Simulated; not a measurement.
Reactions of CH$_{6}$AlNOS, SMILES `C[O][Al]([NH2])[SH]`.

Computed with an electronic-structure code on PBE0-D4/def2-TZVP structures; ΔE is electronic, products minus reactants. CCSD(T)/CBS is the MP2 limit (def2-TZVPP, def2-QZVPP) plus CCSD(T) − MP2 in def2-TZVPP, frozen cores. This one scheme is used for every species, atoms too. For atomizations the MP2-based limit and the directly extrapolated one differ by several kJ/mol either way, and by 10 to 25 for some Ge, Se and Sn compounds, so smaller differences from it don't rank the levels. DFT in def2-TZVPP. No spin–orbit coupling; open shells (•) take unrestricted orbitals. Spin–orbit coupling would lower the free atoms: a little for Al, C, O, S. Bonds to Br are less sure, by a few kJ/mol each and by 10 to 20 or more in all where they break to atoms, as the def2 sets lack core-valence functions. Scalar relativity is left out up to krypton. Each species was taken in one conformer, which may not be the lowest.

| reaction | PBE0-D4 (eV) | r2SCAN-D4 (eV) | CCSD/CBS(def2) (eV) | PBE-D4 (eV) | CCSD(T)/CBS(def2) (eV) |
| --- | --- | --- | --- | --- | --- |
| `C[O][Al]([NH2])[SH]` + HCl → `C[O][Al]([NH2])[Cl]` + H₂S | -0.55 | -0.58 | -0.60 | -0.52 | -0.58 |
| `C[O][Al]([NH2])[SH]` + `NS` → `[NH2][Al]([SH])[SH]` + `CON` | 1.26 | 1.30 | 1.40 | 1.21 | 1.37 |
| `C[O][Al]([NH2])[SH]` + H₂ → `C[O][AlH][SH]` + NH₃ | 0.63 | 0.73 | 0.67 | 0.63 | 0.69 |
| `C[O][Al]([NH2])[SH]` + HBr → `C[O][Al]([SH])[Br]` + NH₃ | -0.84 | -0.82 | -0.82 | -0.81 | -0.83 |
| `C[O][Al]([NH2])[SH]` + `NCCO` → `[NH2][Al]([NH2])[SH]` + `COCCO` | 0.37 | 0.35 | 0.39 | 0.35 | 0.37 |
| `C[O][Al]([NH2])[SH]` → Al• + C• + 6 H• + N• + O• + S• | 40.90 | 41.16 | 40.60 | 41.69 | 41.22 |

Largest T1 diagnostic: 0.018, for Al•.

Wall-clock times of runs on species here (2 to 13 atoms): PBE-D4/def2-TZVPP single point (15 runs), 0.1 to 7.5 s each; PBE0-D4/def2-TZVP vibrational analysis (14 runs), 0.15 s to 4.9 min each. They ran on 2 to 4 threads of various AMD EPYC and Arm Neoverse processors (where recorded). Some hosts were shared, and the program was a development build.
